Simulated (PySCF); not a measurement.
Excitations are Tamm–Dancoff values on a coarser integration grid. The basis has no diffuse functions, so Rydberg states are missing or too high.

Cartesian coordinates (Å):
SMILES: C([SiH2]C)[SiH3]
```xyz
14

C      1.7010     0.0932     1.1212
Si     1.0856     0.4235    -0.6206
C     -0.5180    -0.4940    -0.9757
Si    -1.9533    -0.0781     0.1585
H      1.8579    -0.9767     1.2854
H      0.9857     0.4449     1.8693
H      2.6517     0.6026     1.3000
H      2.1225     0.0050    -1.5995
H      0.8546     1.8794    -0.8028
H     -0.3298    -1.5731    -0.9226
H     -0.8187    -0.2783    -2.0079
H     -1.6473    -0.4843     1.5521
H     -2.2123     1.3824     0.1479
H     -3.1929    -0.7761    -0.2633
```
Charge 0, multiplicity 1.

**Question.** What is the computed LUMO, S1 oscillator strength and T1 excitation (TDA) (TPSSh-D3(BJ)/def2-TZVP (PySCF))?

**Answer.** 
| Quantity | Value |
|---|---|
| LUMO | 0.28 eV |
| S1 oscillator strength | 0.103 |
| T1 excitation (TDA) | 7.39 eV |
